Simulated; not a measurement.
Ionisation ladder of protactinium, from Pa to Pa2+. Each ion is in the ground configuration listed by NIST, and IE = E(next ion) - E(this ion). Method: scalar-relativistic Kohn-Sham, r2SCAN, spin-polarised, spherical densities, finite nucleus; open shells are filled with parallel spins first (spin-orbit coupling, left out, can overturn this in heavy ions); meta-GGA in the generalised Kohn-Sham scheme; Fermi nuclear charge, rms radius 5.6995 fm; computed with a radial shooting solver on a logarithmic mesh with Libxc functionals.

species     configuration  E (hartree)  IE, Delta-SCF (eV)  IE, NIST (eV)       kind  error (eV)
Pa       [Rn] 5f2 6d1 7s2  -27193.8328               5.646            5.9  semi-emp.      -0.244
Pa+          [Rn] 5f2 7s2  -27193.6253              12.110           11.9  semi-emp.      +0.210
Pa2+         [Rn] 5f2 6d1  -27193.1803              17.921           18.6  semi-emp.      -0.679

Reference values: NIST Atomic Spectra Database (exp. = measured, semi-emp. = semi-empirical, theory = theoretical value adopted there). Errors are taken from the NIST values before rounding. The ionisation energy per charge of the ion left behind rises most, in proportion, at Pa+ ([Rn] 5f2 7s2), from 5.646 to 6.055 eV. Against the entries that are not theoretical the mean signed error is -2.0 % and the largest -4.1 %. Open shells are spherical and high-spin; term and fine-structure splittings are not resolved. Spin-orbit splitting is averaged out at the scalar-relativistic level.

Cost: 4 timed runs behind this needed 0.31 to 3.7 s of wall time each, on one thread (processor not recorded).
